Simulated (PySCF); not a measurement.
C6H6O3: calculation and literature

Atoms are numbered as in `[CH3:1][O:2][C:3](=[O:4])[c:5]1[cH:6][cH:7][cH:8][o:9]1` (H(Xn): hydrogen on atom n).

Published estimates (parent shift plus substituent increments) and measurements: δ $^{1}$H H(C8) 7.60; H(C6) 7.19; H(C7) 6.52 ppm (estimated from measurements, as parent shift plus tabulated substituent increment; solution, not stated per compound (mostly CDCl3 or CCl4); Pretsch, Buehlmann, Badertscher, Structure Determination of Organic Compounds, 4th ed. (2009)).

Level of theory: GFN2-xTB geometry, shieldings: GIAO PBE0/pcSseg-1, in PySCF (rapidly exchanging positions averaged, no relativistic terms, isolated molecule, one conformer).

**Question.** How close does the calculation come?

**Answer.** 
Reference values: estimated from measurements, as parent shift plus tabulated substituent increment (solution, not stated per compound (mostly CDCl3 or CCl4); Pretsch, Buehlmann, Badertscher, Structure Determination of Organic Compounds, 4th ed. (2009)).
```json
{"atoms": "H(C8)", "quantity": "δ $^{1}$H", "reference": "7.60", "computed": "7.57", "computed, scaled": "7.23"}
{"atoms": "H(C6)", "quantity": "δ $^{1}$H", "reference": "7.19", "computed": "7.68", "computed, scaled": "7.33"}
{"atoms": "H(C7)", "quantity": "δ $^{1}$H", "reference": "6.52", "computed": "6.80", "computed, scaled": "6.50"}
```

Computed shifts are σ(ref) − σ with the named reference compound (TMS for H and C) calculated as an isolated molecule at the same level. The measured values may be among those fitted. Empirical linear scaling, fitted to shifts measured mostly in CDCl3 for H and C (δ vs TMS): $^{1}$H: δ = 30.01 − 0.943σ (rms 0.17 ppm, 504 shifts, 0.18 ppm with the 4 outliers that the fit left out). Occasional misses reach two or three times the rms, and more in compound classes unlike the fitted ones.

**Question.** How far are the unscaled $^{1}$H shifts from the references?

**Answer.** Mean signed difference +0.25 ppm, mean absolute 0.27 ppm over 3 comparisons; the largest is +0.49 ppm at H(C6) (hydrogen on an aromatic CH).

The PBE0/pcSseg-1 NMR shielding run behind this (15 atoms in its input) needed 19 s of wall time on one thread (processor not recorded).
